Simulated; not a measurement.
Reactions of CH6Cl2FNSi2 (`C[SiH](F)N[SiH](Cl)Cl`).

Program: an electronic-structure code. Geometries: PBE0-D4/def2-TZVP. ΔE: electronic, gas phase. CBS: MP2 limit from def2 TZ/QZ plus the TZ coupled-cluster correction, frozen cores. This one scheme is used for every species. Functionals use def2-TZVPP. For Se outer-core shells are correlated without core-valence functions, which leaves a few kJ/mol of doubt a bond. Scalar relativity is left out up to krypton. One conformer a species, not always the lowest.

| reaction | CCSD/CBS(def2) (eV) | PBE-D4 (eV) | CCSD(T)/CBS(def2) (eV) |
| --- | --- | --- | --- |
| `C[SiH](F)N[SiH](Cl)Cl` + `N[SiH](O)O` → `C[SiH](F)N[SiH](O)O` + `N[SiH](Cl)Cl` | -0.02 | -0.03 | -0.02 |
| `C[SiH](F)N[SiH](Cl)Cl` + `C[SiH3]` → `C[SiH2][SiH](C)F` + `N[SiH](Cl)Cl` | 0.96 | 0.73 | 0.95 |
| `C[SiH](F)N[SiH](Cl)Cl` + H₂Se → `C[SiH](F)[SeH]` + `N[SiH](Cl)Cl` | 0.11 | 0.02 | 0.11 |
| `C[SiH](F)N[SiH](Cl)Cl` + H₂ → `C[SiH2]F` + `N[SiH](Cl)Cl` | 0.60 | 0.60 | 0.65 |

Largest T1 diagnostic: 0.011, for `C[SiH](F)N[SiH](O)O`.

Wall times of runs on species here: PBE0-D4/def2-TZVP vibrational analysis (8 runs), 0.15 s to 1.9 min each. They ran on 2 to 4 threads of various AMD EPYC and Arm Neoverse processors (where recorded). Some shared hosts; development build.
